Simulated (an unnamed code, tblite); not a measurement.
Spin states of Ni(methallyl)Me(PH3) (C₅H₁₃NiP), formally d⁸, each relaxed with PBE0-D4/def2-SVP in the unnamed code. Electronic energies in the gas phase.

The 6-31G sets use Cartesian d functions. The xTB rows come from tblite. B3LYP takes the VWN-RPA correlation.

Singlet geometry:

```tsv
atom	x (Å)	y (Å)	z (Å)
Ni1	-0.444	-0.223	-0.242
C2	1.499	-0.817	-0.392
C3	1.181	-0.345	0.900
C4	1.790	0.925	1.424
C5	0.061	-0.924	1.540
H6	1.376	-1.881	-0.628
H7	2.282	-0.308	-0.963
H8	2.637	0.680	2.087
H9	2.175	1.558	0.612
H10	1.066	1.507	2.012
H11	-0.153	-1.993	1.413
H12	-0.311	-0.488	2.471
C13	-2.290	0.115	0.214
H14	-2.976	-0.453	-0.444
H15	-2.523	1.186	0.058
H16	-2.563	-0.129	1.253
P17	-0.660	0.284	-2.306
H18	-0.423	-0.727	-3.278
H19	0.170	1.277	-2.899
H20	-1.896	0.754	-2.831
```

Triplet geometry:

```xyz
20

Ni   -0.0730   -0.6117   -0.6827
C    -1.6069   -0.8982    0.8276
C    -1.2424    0.4625    0.7772
C    -0.6183    1.1014    1.9873
C    -1.2679    1.1692   -0.4415
H    -2.3483   -1.2846    0.1171
H    -1.5048   -1.4576    1.7604
H    -1.4106    1.5903    2.5776
H    -0.1304    0.3625    2.6397
H     0.1129    1.8771    1.7147
H    -1.9861    0.8875   -1.2201
H    -0.8950    2.1952   -0.4866
C     0.5931   -1.0708   -2.4850
H     1.1478   -2.0266   -2.5182
H     1.2459   -0.3012   -2.9320
H    -0.2751   -1.1799   -3.1611
P     2.0433   -0.2554    0.2647
H     2.9223   -1.3617    0.1202
H     2.4541    0.1155    1.5796
H     2.8394    0.6864   -0.4391
```

Run but left out: HF/6-31G (singlet: restricted singlet, unstable in another Hartree–Fock run and untested here); HF/def2-TZVP, MP2/def2-TZVP (singlet: restricted singlet, unstable towards broken spin symmetry).

Only these spin states were relaxed.

| level | triplet − singlet (kcal/mol) | lowest of these |
| --- | --- | --- |
| GFN1-xTB | 41.7 | singlet |
| GFN2-xTB | 41.1 | singlet |
| PBE-D4/def2-TZVP | 34.5 | singlet |
| BLYP-D4/def2-TZVP | 30.6 | singlet |
| r2SCAN-D4/def2-TZVP | 29.1 | singlet |
| B3LYP-D4/6-31G | 14.9 | singlet |
| PBE0-D4/def2-TZVP | 23.2 | singlet |
| CAM-B3LYP-D4/def2-TZVP | 23.7 | singlet |

| state | donor atoms | mean metal–ligand distance (Å) | range (Å) | Mulliken spin on the metal (PBE0) |
| --- | --- | --- | --- | --- |
| singlet | 5 | 2.015 | 1.93–2.14 | 0 |
| triplet | 5 | 2.162 | 1.98–2.35 | 1.48 |

⟨S²⟩ at PBE0-D4/def2-TZVP: singlet 0.00 (pure 0.00), triplet 2.01 (pure 2.00).

Change of the triplet − singlet gap on mixing in exact exchange, in kcal/mol: PBE to PBE0 (25 % exact exchange) -11.4.

The xTB methods have no term that favours high spin, so they put low spin too low.

Cost: timed runs behind this (inputs of 20 atoms), wall time on Arm Neoverse N1. Among them: B3LYP-D4/6-31G single point in the unnamed code (2 runs), 6 to 18 s each on 4 threads; PBE-D4/def2-TZVP single point in the unnamed code (2 runs), 12 to 19 s each on 4 threads; r2SCAN-D4/def2-TZVP single point in the unnamed code (2 runs), 19 to 43 s each on 4 threads; CAM-B3LYP-D4/def2-TZVP single point in the unnamed code (2 runs), 20 s to 1.9 min each on 4 threads; PBE0-D4/def2-SVP relaxation in the unnamed code (2 runs), 78 s to 7 min each on 4 threads. The hosts were shared with other jobs. The unnamed code was a development build.
